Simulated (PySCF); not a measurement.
Species: ZnMe(N(SiH3)2), CH9NSi2Zn (singlet state).
Cartesian coordinates in Å at the PBE0-D3(BJ)/def2-SVP level; atoms count from 1:
```xyz
14
CH9NSi2Zn angstrom
Zn    -0.0119   -0.0110    1.1250
C      0.0031   -0.0352    3.0528
H     -1.0139    0.0856    3.4571
H      0.6261    0.7808    3.4510
H      0.4080   -0.9871    3.4298
N     -0.0202    0.0058   -0.7255
Si     0.0170    1.5422   -1.5291
Si    -0.0256   -1.5162   -1.5571
H      1.2376    1.7280   -2.3794
H      0.0203    2.6192   -0.4829
H     -1.1744    1.7651   -2.4119
H     -1.2168   -1.6836   -2.4525
H     -0.0630   -2.6119   -0.5314
H      1.1943   -1.7255   -2.4027
```

Computed, not measured: PySCF 2.14.0, delta-SCF UKS SCAN, pcX-2 on the ionised atom (unc-x2c-TZVPall on a metal), pcseg-1 elsewhere, spin-free X2C. Binding energies are ΔSCF values: E(core-ionised, relaxed orbitals) − E(ground state) at a fixed geometry, referred to the vacuum level.

Some binding energies are withheld.

```
atom(s)    bonded to     level  binding energy (eV)
     C2   3 H and Zn      C 1s                    ?
     N6  2 Si and Zn      N 1s               403.18
Si7/Si8    N and 3 H     Si 1s              1846.59
Si7/Si8    N and 3 H  Si 2p3/2                    ?
```

(1) Fill in Si 2p3/2 for Si7/Si8.

(2) What is the C 1s binding energy of C2?

(3) Which photon energy gives electrons from N 1s of N6 a kinetic energy of 200 eV, and what is their de Broglie wavelength?

## Answers

(1) 106.70 eV (silicon bonded to N and 3 H), with 2p1/2 at 107.32 eV.

(2) 290.10 eV (carbon bonded to Zn and 3 H).

(3) hν = 403.18 + 200 = 603.18 eV, recoil neglected; λ = 12.264 Å/√(E/eV) = 0.87 Å.

Topologically equivalent atoms share the value of their first member; where this conformer doesn't relate them by symmetry, their own values could differ. Not every level is listed. Spin–orbit and ligand-field terms were added within each 2p shell after the spin-free SCF. 2p1/2 minus 2p3/2 (ligand field included): Si 0.62 eV. No level of zinc is listed. Geometry: PBE0-D3(BJ)/def2-SVP; no solvent, vibrations or thermal averaging. Metal 2p energies of this one-determinant scheme are less reliable than its 1s energies.

On one thread, Arm Neoverse V1 (aarch64), no GPU (shared host), this took 53 s of wall time and 0.64 GiB of memory at its peak.
